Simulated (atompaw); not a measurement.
**Plane-wave convergence, PAW (atompaw) potential for manganese**

atompaw 4.2.0.5 input, output lines left out:

```
Mn 25
GGA-PBESOL scalarrelativistic loggrid 1500 logderivrange -2 5 176
4 4 3 0 0 0
4 1 0
3 2 5
0 0 0
c
c
c
v
c
c
v
v
2
2.65 2.55 2.45 1.80
y
0.95
n
y
0.2
n
y
0.1
n
custom polynom vanderbiltortho sinc
3 -0.5 ultrasoft
2.65
2.65
2.65
2.65
1.30
1.30
```

The pseudo-atom Hamiltonian at the reference potential is diagonalised in spherical Bessel functions j_l(qr) that vanish at 20 bohr, with q² up to the cutoff. All-electron valence levels (Ry): 4s -0.3767, 4p -0.0990, 3d -0.4994.

Q: How do the lowest levels (Ry) of each channel move with the cutoff, and are there ghosts?

A:

```csv
cutoff (Ry),s #1,s #2,p #1,d #1,d #2,f #1,f #2,Σ f·Δε (mRy)
8,-0.3766,0.0056,-0.0988,0.0561,0.1333,0.1103,0.2345,2777.6
12,-0.3766,0.0056,-0.0990,0.0561,0.1331,0.1103,0.2345,2777.4
18,-0.3767,0.0056,-0.0990,0.0560,0.1326,0.1103,0.2345,2776.7
25,-0.3767,0.0056,-0.0990,0.0529,0.1202,0.1103,0.2345,2761.3
35,-0.3767,0.0056,-0.0990,-0.3685,0.0604,0.1103,0.2345,654.5
45,-0.3767,0.0056,-0.0990,-0.4816,0.0598,0.1103,0.2345,88.7
55,-0.3767,0.0056,-0.0990,-0.4967,0.0598,0.1103,0.2345,13.5
70,-0.3767,0.0056,-0.0990,-0.4973,0.0597,0.1103,0.2345,10.6
90,-0.3767,0.0056,-0.0990,-0.4988,0.0597,0.1103,0.2345,2.9
110,-0.3767,0.0056,-0.0990,-0.4992,0.0597,0.1103,0.2345,0.7
140,-0.3767,0.0056,-0.0990,-0.4993,0.0597,0.1103,0.2345,0.4
400,-0.3767,0.0056,-0.0990,-0.4994,0.0597,0.1103,0.2345,0.0
```

Result: no extra level below or beside the all-electron valence levels (s, p, d, f tested); 10 mRy is reached at 80 Ry and 1 mRy at 110 Ry.

The atompaw run behind this took 6.6 s of wall time on one thread (processor not recorded).
